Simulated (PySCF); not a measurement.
PySCF was given this input:
```python
from pyscf import gto, scf, ci

mol = gto.Mole()
mol.atom = '''
    O     0.00320980    0.03712410    1.10077705
    C    -0.00470459    1.13278412    0.30613156
    C     0.00607725   -1.03890390    0.29073263
    C    -0.00668530    0.73246643   -0.98335742
    C     0.00019942   -0.67268721   -1.02298200
    H    -0.00805670    2.09460371    0.77436666
    H     0.01233026   -2.00397519    0.75783522
    H     0.00072736   -1.30957797   -1.88156691
'''
mol.basis = '3-21g'
mol.spin = 1
mol.verbose = 3
mol.build()

mf = scf.UHF(mol)
mf.kernel()

myci = ci.CISD(mf)
myci.kernel()
print('E(CISD) = %.10f' % myci.e_tot)
mf.analyze()
```

Question: What does this run give for the SCF-reference <S^2>, SCF-reference HOMO energy, number of basis functions?

Answer: 
| Property | Result |
|---|---|
| SCF-reference <S^2> | 1.081 |
| SCF-reference HOMO energy | -9.32 eV |
| number of basis functions | 51 |

These values belong to the state on which the SCF converged, which isn't shown to be the lowest.
